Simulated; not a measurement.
C$_{5}$H$_{13}$O$_{3}$Si, charge -1, singlet, at a GFN2-xTB geometry (a state made from the parent by changing its charge) (a gas-phase anion, which may not be bound at this level); PBE/STO-3G run with an electronic-structure code.

The program was given this input:
Input:
```yaml
crystal:
  periodic: [false, false, false]
  atoms:
    - {symbol: C, position_ang: [2.92237817, 0.77398995, 1.61569906]}
    - {symbol: C, position_ang: [1.75021911, 0.94838033, 0.65023677]}
    - {symbol: O, position_ang: [1.03712370, -0.22570211, 0.53698829]}
    - {symbol: Si, position_ang: [0.10784609, -0.47823080, -0.86526091]}
    - {symbol: C, position_ang: [-0.21174944, -2.35403377, -0.65381762]}
    - {symbol: O, position_ang: [0.68187867, 0.05422460, -2.18509740]}
    - {symbol: O, position_ang: [-1.37181797, 0.26404594, -0.50486121]}
    - {symbol: C, position_ang: [-1.99080766, 0.14018962, 0.72199188]}
    - {symbol: C, position_ang: [-2.95457950, 1.30613660, 0.94841538]}
    - {symbol: H, position_ang: [3.48112462, 1.70438206, 1.70950690]}
    - {symbol: H, position_ang: [2.55665386, 0.47649589, 2.59704553]}
    - {symbol: H, position_ang: [3.58342059, -0.00557516, 1.24481265]}
    - {symbol: H, position_ang: [2.12242612, 1.25824295, -0.33576570]}
    - {symbol: H, position_ang: [1.09364176, 1.75928563, 1.01732655]}
    - {symbol: H, position_ang: [0.61168567, -2.93635489, -1.05632001]}
    - {symbol: H, position_ang: [-0.35797720, -2.65468096, 0.38066677]}
    - {symbol: H, position_ang: [-1.10448079, -2.62679921, -1.21217603]}
    - {symbol: H, position_ang: [-2.55752204, -0.80827856, 0.77143532]}
    - {symbol: H, position_ang: [-1.24877414, 0.12061528, 1.53558720]}
    - {symbol: H, position_ang: [-3.69939736, 1.32640823, 0.15577847]}
    - {symbol: H, position_ang: [-3.45596206, 1.20866755, 1.91146958]}
    - {symbol: H, position_ang: [-2.40492344, 2.24429829, 0.92289512]}
basis:
  gaussian:
    orbitals: STO-3G
hamiltonian:
  xc: pbe
total_charge: -1
```

**Question.** Predict the main parts of the log of this run.

**Answer.** 
```
Functional definition: PBE
864 factors; integrals over basis functions are off by at most 3.6e-5 eV
mean field evaluation 1: about -19147.5482 eV, gradient 4.2e1 eV
mean field evaluation 2: about -19035.0106 eV, gradient 1.9e2 eV
mean field evaluation 4: about -19153.8216 eV, gradient 1.3e1 eV
mean field evaluation 8: about -19154.2774 eV, gradient 3.4e-1 eV
mean field evaluation 16: about -19154.0753 eV, gradient 1.6e-4 eV
mean field -19154.07534264 eV, -703.8992857433 hartree, gradient 5.7e-5 eV, S^2 0.000000; 0 other end points of the search recorded, 0 dependent functions left out
reference -19154.07537691 eV, -703.8992870029 hartree; 41, 41 occupied and 21, 21 virtual orbitals, 864 factors
Total energy: -19154.07537691 eV, -703.8992870029 hartree
```
